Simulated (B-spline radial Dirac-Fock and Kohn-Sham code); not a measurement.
## Run log: Cf

ΔSCF core binding energies without Breit or QED terms, calculated with a radial finite-basis atomic code.

Input (task.json):

```json
{"items": [{"Z": 98, "q": 0, "cfg": [[1, 0, 2], [2, 0, 2], [2, 1, 6], [3, 0, 2], [3, 1, 6], [3, 2, 10], [4, 0, 2], [4, 1, 6], [4, 2, 10], [4, 3, 14], [5, 0, 2], [5, 1, 6], [5, 2, 10], [5, 3, 10], [6, 0, 2], [6, 1, 6], [7, 0, 2]], "A": 251, "rrms": 5.8435, "do": "settings", "holes": ["K", "L3", "M5"],
  "settings": [{"rel": "dirac", "method": "hf", "nuc": "fermi", "radius_factor": 1.2, "rmax": 45.0, "h": 0.3, "order": 8, "points": 10, "c_factor": 1.0, "maxit": 60, "damp": 0.5, "ndamp": 3, "tol": 1e-08}]}]}
```

Command: `python xray2_run.py task.json out`

Ground-state iterations:

```
iter   energy (Ha)        error
   1   -33047.37714829  4.82e+00
   2   -33049.63471125  2.60e-01
   3   -33049.85957500  9.36e-02
   4   -33049.87481019  4.01e-02
   5   -33049.87669130  7.91e-03
   6   -33049.87692488  2.07e-03
   7   -33049.87695277  7.10e-04
   8   -33049.87696316  1.02e-04
   9   -33049.87696415  2.76e-05
  10   -33049.87696422  8.89e-06
  11   -33049.87696422  4.15e-07
```

The ground state converged in 11 iterations, with total energy -33049.87696 Ha, virial ratio 1.78963 and highest orbital energy -5.41 eV. ΔSCF binding energies: K (1s) 135762.4 eV, L3 (2p3/2) 19982.6 eV, M5 (3d5/2) 4260.9 eV.
